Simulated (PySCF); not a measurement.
Ga(OH)3(OH2) (GaH5O4), SMILES O.[OH][Ga]([OH])[OH] (of its parts, which are bonded in the computed structure), neutral, multiplicity 1.

Coordinates come from a PBE0-D3(BJ)/def2-SVP optimisation. The structure was generated by enumeration; whether it is a known compound was not checked. Other conformers were not sampled.

Level of theory: PBE0-D3(BJ)/def2-SVP run with PySCF.

Frequencies are harmonic and unscaled.

```
mode  ν (cm⁻¹)  IR (km/mol)  Raman (Å⁴/amu)  depolarisation  moving atoms (share of kinetic energy)
----  --------  -----------  --------------  --------------  --------------------------------------
1           69          6.5             0.2            0.72                  O 71 %, H 21 %, Ga 8 %
2          117         25.9             0.5            0.73                          O 71 %, H 26 %
3          158         47.1             1.1            0.75                 O 49 %, H 38 %, Ga 13 %
4          180         15.5             1.4            0.74                 O 64 %, H 19 %, Ga 17 %
5          204         33.1             0.5            0.72                 O 54 %, H 33 %, Ga 13 %
6          236         65.1             0.6            0.66                 O 47 %, H 33 %, Ga 20 %
7          272        133.0             0.1            0.74                          H 70 %, O 30 %
8          282         22.5             0.9            0.73                          H 88 %, O 11 %
9          343         60.7             0.6            0.10                 O 60 %, H 24 %, Ga 16 %
10         400        101.0             1.8            0.72                                  H 93 %
11         633        214.3             5.0            0.18                          H 52 %, O 48 %
12         648         60.5            10.4            0.04                          O 68 %, H 30 %
13         690        134.1             2.4            0.65                 O 69 %, H 16 %, Ga 15 %
14         725        136.7             1.7            0.74                 O 63 %, Ga 20 %, H 16 %
15         743        125.6             3.1            0.56                 H 62 %, O 28 %, Ga 10 %
16         786         75.5             1.2            0.71                                  H 91 %
17         808        109.1             1.5            0.75                                  H 89 %
18         830        128.0             2.0            0.73                           H 88 %, O 9 %
19        1618         69.0             3.5            0.66                                  H 93 %
20        3691        105.9            43.5            0.06                                  H 95 %
21        3837        155.4            23.8            0.36                                  H 93 %
22        3923         71.7            75.7            0.42                                  H 94 %
23        3924         48.6           116.1            0.19                                  H 94 %
24        3934         59.8            98.5            0.20                                  H 94 %
```
